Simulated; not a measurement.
All-electron atom: At61+ in [Ar] 3d6.

Method: non-relativistic Kohn-Sham, TPSS, spin-polarised, spherical densities, point nucleus; open shells are filled with parallel spins first (spin-orbit coupling, left out, can overturn this in heavy ions); meta-GGA in the generalised Kohn-Sham scheme; relativity is left out, which matters for an element this heavy; computed with a radial shooting solver on a logarithmic mesh with Libxc functionals.

Energy parts (hartree):
total: -17739.9360
kinetic: 17738.6473
electron-nucleus: -37675.2263
Hartree: 2426.9669
exchange-correlation: -230.3239

Orbitals (lengths in bohr, moments of r in powers of bohr; r(max) is where P^2 peaks):
orbital,occ.,eigenvalue (hartree),<1/r>,<r^4>,r(max)
1s up,1,-3282.469,84.47,4.506e-07,0.01181
1s down,1,-3282.469,84.47,4.506e-07,0.01181
2s up,1,-680.0377,20.05,0.00006969,0.06391
2s down,1,-679.1626,20.08,0.00006950,0.06387
2p up,3,-661.9562,20.07,0.00004335,0.04953
2p down,3,-661.3179,20.08,0.00004318,0.04949
3s up,1,-262.3624,8.212,0.001928,0.1695
3s down,1,-261.5568,8.189,0.001940,0.1696
3p up,3,-254.5274,8.165,0.001648,0.1586
3p down,3,-253.6110,8.140,0.001662,0.1588
3d up,5,-241.0627,8.070,0.001010,0.1232
3d down,1,-239.8276,8.055,0.001022,0.1234

The highest occupied level is 3d down at -6526.0 eV. Spin moment in Bohr magnetons: 4. Virial ratio -V/T = 2.00007. The density falls to 0.001 e/bohr^3 at r = 0.55 bohr. Summed over all electrons, <r^2> = 0.4620 bohr^2, which gives a Langevin (diamagnetic) susceptibility term of -0.366 x 10^-6 cm^3/mol. The spin density at the nucleus is -17.30 e/bohr^3 (1s -0.59, 2s -52.21, 3s 35.49). The electron density at the nucleus is 4.405e+05 e/bohr^3. For comparison, the ionisation energy in NIST's Atomic Spectra Database is 6604 eV (theoretical). In exact Kohn-Sham theory the highest level is minus the ionisation energy, but local and semilocal functionals leave it too shallow, through self-interaction and a potential that decays too fast; potentials with the right tail come closer.

Cost: the run behind this took 0.09 s on one thread (processor not recorded).
